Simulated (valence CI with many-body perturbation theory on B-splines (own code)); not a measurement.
## E1 line list for Fr⁷⁴⁺

Level of theory: configuration interaction combined with many-body perturbation theory (CI+MBPT): three valence electrons over a frozen Dirac-Fock core [Ne], a basis of 11 s, 11 p, 9 d, 7 f, 5 g, 2 h, 1 i functions for each j, with the one-electron correlation potential Σ1 (screened to all orders), the two-electron term Σ2, the three-electron term Σ3, Breit, model QED; selected single and double excitations, second order for the rest (own B-spline code, finite nucleus).

No measured spectrum was set against this ion. As an estimate, large intervals hold to a few tenths of a per cent, small ones and those within an open d or f shell to about a per cent.

Lines 101 to 150 of 258 in falling wavelength, among levels below 192.07 Ry, chosen from the strongest by gf and those to the six lowest levels. Wavelengths and rates use the calculated energies. Electric multipoles are in the length gauge, E1 and E2 with the static RPA response of the core. Weak lines are less certain than strong ones. Lines between different terms over intervals too small for the method are left out, as are lines whose strength nearly cancels. The highest levels of a list are the least certain.

Levels are named by their leading jj configuration (3d3/2^4 stands for four electrons in 3d with j = 3/2), which in mixed levels can hold well under half, so a name can repeat and another be missing. Letters in brackets count levels of one name in rising energy.

```
λ vac (nm)                          Upper                       Lower   A (s⁻¹)  S (a.u.) with core polarisation  S without
     1.242  (3p1/2 3p3/2 3d5/2) J=7/2 [a]      (3s 3p1/2 3d5/2) J=7/2  5.56e+11                         4.21e-03   4.26e-03
     1.240     (3s 3p3/2 3d5/2) J=3/2 [a]          (3s^2 3d5/2) J=5/2  1.02e+12                         3.84e-03   3.89e-03
     1.239          (3p1/2 3p3/2^2) J=5/2  (3s 3p1/2 3p3/2) J=3/2 [b]  2.72e+12                         1.53e-02   1.55e-02
     1.235  (3p1/2 3p3/2 3d5/2) J=5/2 [a]  (3s 3p1/2 3d5/2) J=5/2 [b]  2.90e+12                         1.61e-02   1.63e-02
     1.232      (3p1/2 3p3/2 3d5/2) J=9/2      (3s 3p1/2 3d5/2) J=7/2  3.23e+12                         2.99e-02   3.02e-02
     1.232  (3p1/2 3p3/2 3d3/2) J=5/2 [a]      (3s 3p1/2 3d3/2) J=5/2  1.52e+12                         8.40e-03   8.50e-03
     1.231  (3p1/2 3p3/2 3d3/2) J=3/2 [b]  (3s 3p1/2 3d3/2) J=3/2 [b]  7.08e+11                         2.61e-03   2.64e-03
     1.229  (3p1/2 3p3/2 3d3/2) J=5/2 [b]  (3s 3p1/2 3d3/2) J=3/2 [b]  5.23e+12                         2.88e-02   2.91e-02
     1.227          (3p1/2 3p3/2^2) J=3/2  (3s 3p1/2 3p3/2) J=3/2 [b]  1.19e+12                         4.36e-03   4.42e-03
     1.224     (3s 3p1/2 3d3/2) J=3/2 [a]          (3s 3p1/2^2) J=1/2  2.77e+11                         1.00e-03   1.01e-03
     1.221     (3s 3p3/2 3d3/2) J=3/2 [b]          (3s^2 3d3/2) J=3/2  4.36e+12                         1.57e-02   1.59e-02
     1.220  (3p1/2 3p3/2 3d5/2) J=5/2 [a]      (3s 3p1/2 3d5/2) J=7/2  9.38e+11                         5.04e-03   5.10e-03
     1.220  (3p1/2 3p3/2 3d5/2) J=5/2 [b]      (3s 3p1/2 3d5/2) J=3/2  1.68e+12                         9.02e-03   9.13e-03
     1.219  (3p1/2 3p3/2 3d3/2) J=3/2 [a]      (3s 3p1/2 3d3/2) J=5/2  1.99e+12                         7.12e-03   7.21e-03
     1.219  (3p1/2 3p3/2 3d5/2) J=7/2 [b]  (3s 3p1/2 3d5/2) J=5/2 [b]  5.72e+11                         4.09e-03   4.14e-03
     1.219  (3p1/2 3p3/2 3d5/2) J=7/2 [a]  (3s 3p1/2 3d5/2) J=5/2 [a]  5.80e+12                         4.15e-02   4.20e-02
     1.216     (3s 3p3/2 3d5/2) J=7/2 [b]          (3s^2 3d5/2) J=5/2  1.03e+13                         7.30e-02   7.39e-02
     1.213          (3p1/2 3d3/2^2) J=5/2       (3p1/2^2 3d3/2) J=3/2  2.02e+12                         1.07e-02   1.08e-02
     1.211          (3p1/2 3p3/2^2) J=5/2      (3s 3p1/2 3p3/2) J=5/2  9.77e+11                         5.14e-03   5.20e-03
     1.210     (3s 3p1/2 3p3/2) J=3/2 [b]          (3s^2 3p1/2) J=1/2  2.51e+12                         8.78e-03   8.88e-03
     1.209  (3p1/2 3p3/2 3d3/2) J=3/2 [a]       (3p1/2^2 3p3/2) J=3/2  7.16e+11                         2.50e-03   2.53e-03
     1.209  (3p1/2 3p3/2 3d3/2) J=1/2 [b]      (3s 3p1/2 3d3/2) J=1/2  2.56e+12                         4.47e-03   4.52e-03
     1.208      (3p1/2 3p3/2 3d3/2) J=7/2      (3s 3p1/2 3d3/2) J=5/2  7.55e+12                         5.25e-02   5.31e-02
     1.205      (3p1/2 3p3/2 3d5/2) J=1/2      (3s 3p1/2 3d5/2) J=3/2  2.18e+12                         3.77e-03   3.82e-03
     1.205     (3s 3p3/2 3d3/2) J=5/2 [b]          (3s^2 3d3/2) J=3/2  1.89e+13                         9.79e-02   9.92e-02
     1.205  (3p1/2 3p3/2 3d3/2) J=1/2 [a]       (3p1/2^2 3p3/2) J=3/2  2.55e+12                         4.41e-03   4.46e-03
     1.205  (3p1/2 3p3/2 3d5/2) J=7/2 [b]      (3s 3p1/2 3d5/2) J=7/2  5.52e+11                         3.81e-03   3.86e-03
     1.204          (3p1/2 3p3/2^2) J=1/2  (3s 3p1/2 3p3/2) J=3/2 [b]  4.48e+12                         7.71e-03   7.81e-03
     1.202          (3p1/2^2 3p3/2) J=3/2          (3s 3p1/2^2) J=1/2  1.59e+12                         5.45e-03   5.51e-03
     1.202  (3p1/2 3p3/2 3d5/2) J=3/2 [a]  (3s 3p1/2 3d5/2) J=5/2 [a]  1.77e+12                         6.07e-03   6.14e-03
     1.200          (3p1/2 3p3/2^2) J=3/2      (3s 3p1/2 3p3/2) J=5/2  1.56e+12                         5.32e-03   5.39e-03
     1.200  (3p1/2 3p3/2 3d3/2) J=5/2 [a]  (3s 3p1/2 3d3/2) J=3/2 [a]  2.68e+12                         1.37e-02   1.39e-02
     1.200  (3p1/2 3p3/2 3d5/2) J=5/2 [b]      (3s 3p1/2 3d5/2) J=7/2  8.97e+11                         4.59e-03   4.65e-03
     1.199     (3s 3p3/2 3d3/2) J=3/2 [a]  (3s 3p1/2 3p3/2) J=3/2 [b]  3.46e+11                         1.18e-03   1.19e-03
     1.195     (3s 3p3/2 3d3/2) J=1/2 [a]  (3s 3p1/2 3p3/2) J=3/2 [b]  4.71e+12                         7.94e-03   8.04e-03
     1.195     (3s 3p3/2 3d3/2) J=1/2 [b]          (3s^2 3d3/2) J=3/2  1.45e+13                         2.45e-02   2.48e-02
     1.194             (3s 3p3/2^2) J=1/2          (3s^2 3p3/2) J=3/2  8.78e+12                         1.47e-02   1.49e-02
     1.193  (3p1/2 3p3/2 3d5/2) J=3/2 [b]  (3s 3p1/2 3d5/2) J=5/2 [b]  4.64e+12                         1.56e-02   1.58e-02
     1.193         (3s 3p1/2 3p3/2) J=1/2          (3s^2 3p1/2) J=1/2  1.21e+13                         2.03e-02   2.05e-02
     1.191     (3s 3d3/2 3d5/2) J=5/2 [a]      (3s 3p1/2 3d5/2) J=3/2  5.20e+11                         2.60e-03   2.64e-03
     1.189     (3s 3p3/2 3d3/2) J=5/2 [a]  (3s 3p1/2 3p3/2) J=3/2 [b]  2.08e+12                         1.03e-02   1.05e-02
     1.188  (3p1/2 3p3/2 3d3/2) J=3/2 [a]  (3s 3p1/2 3d3/2) J=3/2 [a]  4.77e+12                         1.58e-02   1.60e-02
     1.188     (3s 3p3/2 3d5/2) J=3/2 [b]          (3s^2 3d5/2) J=5/2  1.12e+13                         3.69e-02   3.74e-02
     1.185     (3s 3p3/2 3d5/2) J=5/2 [b]          (3s^2 3d5/2) J=5/2  1.02e+13                         5.02e-02   5.08e-02
     1.184          (3p1/2 3p3/2^2) J=5/2  (3s 3p1/2 3p3/2) J=3/2 [a]  7.22e+11                         3.55e-03   3.60e-03
     1.184  (3p1/2 3p3/2 3d3/2) J=1/2 [a]  (3s 3p1/2 3d3/2) J=3/2 [a]  6.43e+12                         1.05e-02   1.07e-02
     1.184             (3s 3p3/2^2) J=3/2          (3s^2 3p3/2) J=3/2  1.79e+13                         5.85e-02   5.93e-02
     1.183     (3s 3d3/2 3d5/2) J=7/2 [a]  (3s 3p1/2 3d5/2) J=5/2 [b]  7.27e+11                         4.75e-03   4.81e-03
     1.183  (3p1/2 3p3/2 3d5/2) J=7/2 [b]  (3s 3p1/2 3d5/2) J=5/2 [a]  1.60e+12                         1.05e-02   1.06e-02
     1.182             (3s 3d3/2^2) J=3/2      (3s 3p1/2 3d3/2) J=1/2  9.24e+12                         3.01e-02   3.05e-02
```

The calculation behind this took 96 s of wall time on one thread of AMD EPYC 7B13 (Zen 3). The host was shared, so the time is rough.
